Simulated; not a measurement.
`[SiH3][O][ZnH]` + CH₃OH → `O[CH2][ZnH]` + `O[SiH3]`  (formal exchange of groups at a Zn–O bond)

Gas-phase electronic energies from the program, PBE0-D4/def2-TZVP geometries. CCSD(T)/CBS is the MP2 limit (def2-TZVPP, def2-QZVPP) plus CCSD(T) − MP2 in def2-TZVPP, frozen cores. This one scheme is used for every species. Functionals use def2-TZVPP. B3LYP here is the variant with VWN-RPA as its local correlation; programs differ in this. Scalar relativity is left out up to krypton. Each species was taken in one conformer, which may not be the lowest.

```csv
level,ΔE (kJ/mol),difference from CCSD(T)/CBS
PBE-D4,103.7,-19.2
BLYP-D4,111.2,-11.7
B97M-V,121.4,-1.5
CAM-B3LYP-D4,123.0,0.1
ωB97M-V,115.6,-7.3
B3LYP,117.2,-5.7
BHLYP,128.1,5.2
CAM-B3LYP,122.3,-0.6
CCSD(T)/def2-TZVPP,123.2,0.3
MP2/CBS(def2),124.2,1.3
CCSD(T)/CBS,122.9,0
```

What do rigid-rotor, harmonic-oscillator terms from PBE0-D4/def2-TZVP frequencies (298.15 K, 1 bar) make of the CCSD(T)/CBS value? (Estimate.)

The program gave: ΔZPE = -3.7 kJ/mol, ΔH = +118.6 kJ/mol, ΔS = -16 J/(mol·K), ΔG = +123.5 kJ/mol. Modes under 50 cm⁻¹ make the entropy rough.

Largest T1 diagnostic among the species: 0.016.

From BLYP to BHLYP (50 % exact exchange), in def2-TZVPP and without D4, ΔE moves by +17.5 kJ/mol. At CCSD(T), def2-SVP lies +17.1 kJ/mol from the extrapolated value and def2-TZVPP +0.3 kJ/mol.

Wall times of runs on species here (6 atoms): CCSD(T)/def2-SVP single point (2 runs), 0.4 to 0.55 s each; CCSD(T)/def2-QZVPP single point, 87 s. They ran on 2 threads (processor not recorded). The program was a development build.
